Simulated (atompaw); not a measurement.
## Plane-wave convergence, PAW (atompaw) potential for B (Z = 5)

atompaw 4.2.0.5 input, output lines left out:

```
B 5
LDA-PW loggrid 1500 logderivrange -3 5 201
2 2 0 0 0 0
2 0 1.5
2 1 1.5
0 0 0
c
v
v
1
2.10 1.80 2.00 1.10
y
-0.2
n
y
0.4
n
bloechl sinc
2 1 ultrasoft
```

The pseudo-atom Hamiltonian at the reference potential is diagonalised in spherical Bessel functions j_l(qr) that vanish at 20 bohr, with q² up to the cutoff. All-electron valence levels (Ry): 2s -0.7071, 2p -0.2897.

How do the lowest levels (Ry) of each channel move with the cutoff, and are there ghosts?

```csv
cutoff (Ry),s #1,s #2,p #1,d #1,f #1,f #2,Σ f·Δε (mRy)
8,-0.7071,-0.0125,-0.2686,0.0666,0.1133,0.2449,31.7
10,-0.7071,-0.0125,-0.2801,0.0666,0.1133,0.2449,14.5
12,-0.7071,-0.0125,-0.2857,0.0666,0.1133,0.2449,6.1
15,-0.7071,-0.0125,-0.2888,0.0666,0.1133,0.2449,1.4
18,-0.7071,-0.0125,-0.2894,0.0666,0.1133,0.2449,0.5
21,-0.7071,-0.0125,-0.2896,0.0666,0.1133,0.2449,0.1
25,-0.7071,-0.0125,-0.2897,0.0666,0.1133,0.2449,0.0
400,-0.7071,-0.0128,-0.2897,0.0666,0.1133,0.2449,0.0
```

Result: no extra level below or beside the all-electron valence levels (s, p, d, f tested); 10 mRy is reached at 12 Ry and 1 mRy at 18 Ry.

The atompaw run behind this took 0.24 s on one thread (processor not recorded).
